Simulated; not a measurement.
Spin polarisation of the 7s1 shell in Rg. Start: [Rn] 5f14 6d10 7s(up 0.5, down 0.5); electrons of 7s are moved from spin down to spin up, other shells keep equal spins. All-electron calculation, non-relativistic Kohn-Sham, r2SCAN, spin-polarised, spherical densities, point nucleus; meta-GGA in the generalised Kohn-Sham scheme. Program: a radial shooting solver on a logarithmic mesh with Libxc functionals.

moment (Bohr magnetons)  E - E(0) (eV)  e(7s up) (eV)  e(7s down) (eV)  6d down minus up (eV)
0                                0.000         -3.618           -3.618                 0.000
0.25                            -0.021         -3.767           -3.445                  0.044
0.5                             -0.080         -3.903           -3.277                  0.089
0.75                            -0.177         -4.042           -3.104                  0.135
1                               -0.316         -4.178           -2.893                  0.182

At moment 1 the spin-polarisation energy is -0.316 eV and the 7s exchange splitting 1.286 eV, that is 1.286 eV per Bohr magneton; E = -I m^2/4 would give I = 1.262 eV.

Timing: 5 timed runs behind this took 0.38 to 0.58 s of wall time each (median 0.43 s), on one thread (processor not recorded).
